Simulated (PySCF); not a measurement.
Al2(mu-Me)2(OH)4 (C₂H₁₀Al₂O₄), SMILES [CH3][Al]([OH])[OH].[CH3][Al]([OH])[OH] (of the two monomers; the molecule is their bridged dimer), neutral, multiplicity 1.

Coordinates come from a B3LYP-D3(BJ)/def2-SVP optimisation. The isomer is the one that the SMILES or the coordinates give; other isomers of the formula were not compared. Other conformers were not sampled.

Calculation: ωB97X/def2-SVP in PySCF.

Symmetry labels are those of the subgroup C2 that the program uses (full group C2).

Computed valence orbital energies around the gap with their symmetry:
```tsv
orbital	symmetry	energy (eV)
HOMO−7	B	-12.15
HOMO−6	B	-11.76
HOMO−5	A	-11.32
HOMO−4	B	-11.00
HOMO−3	A	-10.95
HOMO−2	B	-10.80
HOMO−1	A	-10.78
HOMO	B	-10.47
LUMO	A	2.64
LUMO+1	B	3.44
LUMO+2	A	3.73
LUMO+3	B	3.90
```
